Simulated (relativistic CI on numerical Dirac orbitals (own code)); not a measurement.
**One change at a time: At LI**

Base calculation: Dirac-Coulomb-Breit CI, KLI orbitals optimised for each configuration, model QED (radiative potential, 1s self-energy scaled to tabulated hydrogen-like ionisation energies), unscaled Slater integrals.

Configuration list (outside the closed core [Ar] 3d10): 4s²4p⁵, 4s4p⁶, 4s²4p⁴4d, 4s²4p⁴4f, 4s4p⁵4d, 4s4p⁵4f, 4p⁶4d, 4s²4p³4d4f, 4s4p⁴4d², 4p⁶4f, 4s4p⁴4f², 4p⁵4d4f, 4s²4p⁴5s, 4p⁶5s, 4s²4p⁴5p, 4s²4p³4f5s, 4s4p⁴4d5s, 4s²4p⁴5d, 4s4p⁵5s, 4s²4p⁴5f, 4s4p⁵5p, 4s²4p⁴5g, 4s4p⁵5d, 4p⁵4f5s, 4s4p⁵5f, 4s²4p⁴6s, 4s4p⁵5g, 4s²4p³4d², 4s²4p²4d³, 4s²4p²4d²4f, 4s4p³4d³, 4s4p³4d²4f, 4s²4p²4d²5s, 4p⁵4d², 4p⁴4d³, 4p⁴4d²4f, 4p⁴4d²5s, 4p⁵4d5s, 4p⁴4d4f5s, 4p⁴4d5s², 4s²4p³5s², 4s²4p²4d5s², 4s²4p²4f5s², 4s4p³4d5s², 4s4p³4f5s². Double excitations out of closed p, d and f shells are left out; levels of such configurations are missing from the list, as are those of other unlisted configurations, and high levels can miss mixing partners. These lack a partner that the ground configuration has and come out too high: 4s²4p⁴5p, 4s²4p⁴5d, 4s4p⁵5s, 4s²4p⁴5f, 4s4p⁵5p.

Variants: (1) QED terms removed; (2) one mean potential for all configurations. Shifts of the energy above 4s²4p⁵ ²P°3/2, in eV, for the lowest level and the first level of each name with at least 55 % of one term (blank where a level changes its place among those of its configuration and J or its character, or is not in the variant):

| Level | Base | Δ(1) | Δ(2) |
| --- | --- | --- | --- |
| 4s²4p⁵ ²P°3/2 | 0.000 | 0.000 | 0.000 |
| 4s²4p⁵ ²P°1/2 | 196.637 | -0.125 | +0.002 |
| 4s²4p⁴4d ²D3/2 | 205.618 | +0.464 | -0.024 |
| 4s²4p⁴4d ⁴F9/2 | 232.579 | +0.367 | -0.026 |
| 4s²4p⁴4d ²P1/2 | 236.222 | +0.410 | -0.024 |
| 4s4p⁶ ²S1/2 | 335.088 | +1.807 | +0.024 |
| 4s²4p⁴4d ⁴D1/2 | 379.114 | +0.349 | -0.029 |
| 4s²4p⁴4d ²G7/2 | 391.274 | +0.342 | -0.029 |
| 4s²4p⁴4d ²G9/2 | 431.821 | +0.244 | -0.030 |

At this charge energies of transitions that change n are usually good to better than 1 %, and those within a shell (Δn = 0) to a few per cent.

Ionisation energy from the two ground configurations alone: base 2905.3 eV. The NIST ASD value (theoretical) is 2905 eV.

LS names give the leading component of a level, which can be under half, so a name can repeat, a term be missing and a line seem to break the LS rules.

Timing: 3 timed runs behind this needed 17 to 18 s of wall time each, on one thread of AMD EPYC 7R43 (Zen 3). The hosts were shared, so the times are rough.
